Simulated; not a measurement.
Computed with an electronic-structure code on PBE0-D4/def2-TZVP structures; ΔE is electronic, products minus reactants. CBS: MP2 limit from def2 TZ/QZ plus the TZ coupled-cluster correction, frozen cores. This one scheme is used for every species. DFT in def2-TZVPP. For Ge outer-core shells are correlated without core-valence functions, which leaves a few kJ/mol of doubt a bond. Scalar relativity is left out up to krypton. Each species was taken in one conformer, which may not be the lowest.

Consider the ligand exchange at the Si–S bond: `CCBS[SiH3]` + `[OH][GeH]` → `[SiH3][O][GeH]` + `CCBS`.

| level | ΔE (kJ/mol) |
| --- | --- |
| r2SCAN-D4 | -37.0 |
| B97M-V | -42.6 |
| r2SCANh-D4 | -37.8 |
| ωB97X-V | -41.6 |
| CAM-B3LYP | -51.5 |
| HF/def2-SVP | -58.8 |
| SCS-MP2/def2-TZVPP | -47.2 |
| MP2/CBS(def2) | -37.9 |

Problem. What does CCSD(T)/CBS give? (An estimate is asked.)

Solution. The program gave: -40.7 kJ/mol. The listed levels differ from it by 3.7, -1.9, 2.9, -0.9, -10.8, -18.1, -6.5, 2.8 kJ/mol.

Largest T1 diagnostic among the species: 0.016.

Leaving LDA and LC-ωPBE aside and taking each functional with its dispersion term where it has one, the values, not all of them listed here, spread over 26.4 kJ/mol, from BHLYP-D4 to revPBE-D4. At CCSD(T), def2-SVP lies −4.4 kJ/mol from the extrapolated value and def2-TZVPP −3.1 kJ/mol.

CCSD(T)/CBS has its own doubt, a few kJ/mol and more with outer-core shells, so smaller differences from it don't rank the levels.

Wall times of runs on species here (4 to 14 atoms): revPBE-D4/def2-TZVPP single point (4 runs), 0.9 to 2.9 s each; PBE-D4/def2-TZVPP single point (4 runs), 0.88 to 3.7 s each; B97M-V/def2-TZVPP single point (4 runs), 2.8 to 11 s each; PBE0-D4/def2-TZVP vibrational analysis (4 runs), 14 s to 4.3 min each. They ran on 2 to 4 threads of AMD EPYC 7R13 or Arm Neoverse V1 (where recorded). Some hosts were shared, so the times are rough. The program was a development build.
